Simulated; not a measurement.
`N[SiH2][SiH2]C=O` + CH₃SH → `CS[SiH2][SiH2]N` + `C=O`  (ligand exchange at the Si–C bond)

Gas-phase electronic energies from the program, PBE0-D4/def2-TZVP geometries. CCSD(T)/CBS adds triple-zeta CCSD(T) − MP2 to the extrapolated MP2 energy (def2 sets, frozen cores). This one scheme is used for every species. DFT in def2-TZVPP. One conformer a species, not always the lowest.

(1) Is it downhill or uphill in electronic energy at CCSD(T)/CBS, and by how much? (An estimate is asked.)

(2) What do these levels give: ωB97M-V, PBE, r2SCAN, PBE0, CCSD(T)/def2-TZVPP, HF/CBS(def2)? (An estimate is asked.)

Largest T1 diagnostic among the species: 0.015.

Results:

(1) Computed: Downhill: ΔE = -80.2 kJ/mol.

(2) Computed: ωB97M-V -77.7, PBE -66.6, r2SCAN -74.0, PBE0 -72.9, CCSD(T)/def2-TZVPP -76.9, HF/CBS(def2) -71.0 kJ/mol.

In def2-TZVPP, CCSD(T) changes the Hartree–Fock value by −5.0 kJ/mol (the triples alone add −1.3 kJ/mol) and MP2 changes it by −13.6 kJ/mol. The D4 term adds −12.0 kJ/mol with B3LYP and −6.8 kJ/mol with PBE0; it sums over pairs of atoms, weighted by their polarisabilities, and B3LYP, whose exchange is more repulsive, gets the larger term.

B3LYP here is the variant with VWN-RPA as its local correlation; programs differ in this.

Wall-clock times of runs on species here (4 to 14 atoms): B97M-V/def2-TZVPP single point (3 runs), 0.9 to 13 s each on 2 to 4 threads; PBE0-D4/def2-TZVP relaxation (4 runs), 2.7 to 92 s each on 2 to 4 threads, plus one NVIDIA H100 GPU for one of the runs. They ran on various AMD EPYC, Arm Neoverse and Intel Xeon processors (where recorded). Some hosts and some GPUs were shared, and the program was a development build.
